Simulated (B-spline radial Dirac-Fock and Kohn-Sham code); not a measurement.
The computed values come from a B-spline atomic structure program: Dirac-Fock energy differences between relaxed states, corrected for Breit and QED terms. The model has no electron correlation.

Question: Identify the element and charge state from the binding energies below (tabulated ground configuration; the least bound level is included).

```tsv
level	binding energy (eV)
L2	25530.6
M2	8691.9
M3	7670.8
M4	7105.8
N1	4277.2
N2	4100.5
N4,5	3485.4
```

Answer: Pu⁵⁷⁺: Z = 94 with 37 electrons, [Kr] 4d1.

Question: An atom or ion in its tabulated ground configuration has these computed binding energies (the last is its least bound level). Which is it?

```
level  binding energy (eV)
    K              67672.3
   L1              15030.6
   L3              13414.1
   M1               5987.3
 M2,3               5624.4
```

Answer: Lu⁵⁶⁺: Z = 71 with 15 electrons, [Ne] 3s2 3p3. The hydrogen-like estimate √(E/Ry) = 70.5 for the K level lies 0.5 below Z (screening lowers it, relativity raises it); the outermost level, at 5624.4 eV, points to the charge.

Question: Identify the element and charge state from the binding energies below (tabulated ground configuration; the least bound level is included).

```csv
level,binding energy (eV)
L2,20868.4
L3,17473.1
M3,5195.9
M5,4481.9
N2,2248.5
N5,1733.8
"N6,7",1406.9
```

Answer: Th³⁴⁺: Z = 90 with 56 electrons, [Kr] 4d10 4f10.
